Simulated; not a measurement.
Computed with an electronic-structure code on PBE0-D4/def2-TZVP structures; ΔE is electronic, products minus reactants. CCSD(T)/CBS is the MP2 limit (def2-TZVPP, def2-QZVPP) plus CCSD(T) − MP2 in def2-TZVPP, frozen cores. Functionals use def2-TZVPP. B3LYP here is the variant with VWN-RPA as its local correlation; programs differ in this. def2 core potentials past Kr. For Te outer-core shells are correlated without core-valence functions, which leaves a few kJ/mol of doubt a bond. Each species was taken in one conformer, which may not be the lowest.

Consider the cleavage of the Si–B bond: `OB([SiH3])OCF` + `[CH3][AlH][TeH]` → `[CH3][AlH][Te][SiH3]` + `OBOCF`.

`OB([SiH3])OCF`:

Z-matrix (Å, degrees):
```
Si
B 1 2.030
H 1 1.487 2 111.9
H 1 1.490 2 110.2 3 120.7
H 1 1.490 2 110.2 3 -120.9
O 2 1.381 1 116.7 3 178.6
O 2 1.354 1 120.2 3 -1.7
C 6 1.376 2 123.0 1 168.4
H 7 0.964 2 114.7 1 171.3
F 8 1.385 6 111.0 2 57.4
H 8 1.090 6 108.6 2 175.4
H 8 1.096 6 111.5 2 -61.3
```

`[CH3][AlH][TeH]`:

```xyz
8

C     0.865    1.005   -0.587
Al    0.038   -0.497    0.336
Te   -2.482   -0.731    0.244
H     1.428    1.625    0.119
H     0.140    1.646   -1.094
H     1.581    0.648   -1.333
H     0.852   -1.588    1.147
H    -2.422   -2.107    1.167
```

`[CH3][AlH][Te][SiH3]`:

Cartesian coordinates in Å:
```
C -1.287 0.409 1.139
Al -0.664 1.591 -0.278
Te 1.189 0.950 -1.880
Si 1.521 -1.293 -0.841
H -1.105 0.872 2.115
H -2.369 0.266 1.056
H -0.816 -0.575 1.142
H -1.277 3.033 -0.516
H 0.283 -2.111 -0.920
H 2.602 -1.970 -1.600
H 1.924 -1.173 0.583
```

`OBOCF`:

```xyz
9

O    -1.021   -1.182    1.675
B    -0.800   -0.456    0.560
O     0.454    0.044    0.323
C     0.733    0.708   -0.854
F     1.209   -0.182   -1.779
H    -0.225   -1.304    2.203
H    -1.705   -0.244   -0.192
H     1.519    1.441   -0.661
H    -0.163    1.175   -1.276
```

Is it downhill or uphill in electronic energy at CCSD(T)/CBS, and by how much? (Estimate.)

Computed: Downhill: ΔE = -1.00 eV.

What do these levels give: r2SCAN-D4, B3LYP-D4, ωB97X-V, ωB97M-V, PBE, PBE0, HF/def2-TZVPP, MP2/def2-TZVPP, CCSD/def2-TZVPP, HF/def2-QZVPP, SCS-MP2/def2-QZVPP, CCSD/CBS(def2)? (Best estimate.)

The calculation gave: r2SCAN-D4 -0.95, B3LYP-D4 -0.94, ωB97X-V -0.92, ωB97M-V -0.97, PBE -0.88, PBE0 -0.94, HF/def2-TZVPP -1.02, MP2/def2-TZVPP -1.09, CCSD/def2-TZVPP -0.94, HF/def2-QZVPP -1.03, SCS-MP2/def2-QZVPP -1.07, CCSD/CBS(def2) -1.00 eV.

Largest T1 diagnostic among the species: 0.013.

The D4 term adds −0.04 eV with B3LYP and −0.02 eV with PBE0; it sums over pairs of atoms, weighted by their polarisabilities, and B3LYP, whose exchange is more repulsive, gets the larger term. From PBE to PBE0 (25 % exact exchange), in def2-TZVPP and without D4, ΔE moves by −0.06 eV.

Wall times of runs on species here (8 to 12 atoms): PBE0-D4/def2-TZVPP single point (4 runs), 2.7 to 5.5 s each on 2 to 4 threads; B3LYP-D4/def2-TZVPP single point (4 runs), 3.3 to 8 s each on 2 to 4 threads; B97M-V/def2-TZVPP single point (2 runs), 9.5 to 11 s each on 2 threads; wB97M-V/def2-TZVPP single point (4 runs), 9.5 to 18 s each on 2 to 4 threads; PBE0-D4/def2-TZVP relaxation (4 runs), 26 s to 1.9 min each on 2 to 4 threads; CCSD(T)/def2-TZVPP single point (4 runs), 86 s to 4.3 min each on 2 to 4 threads. They ran on various Arm Neoverse and Intel Xeon processors. The hosts were shared with other jobs. The program was a development build.
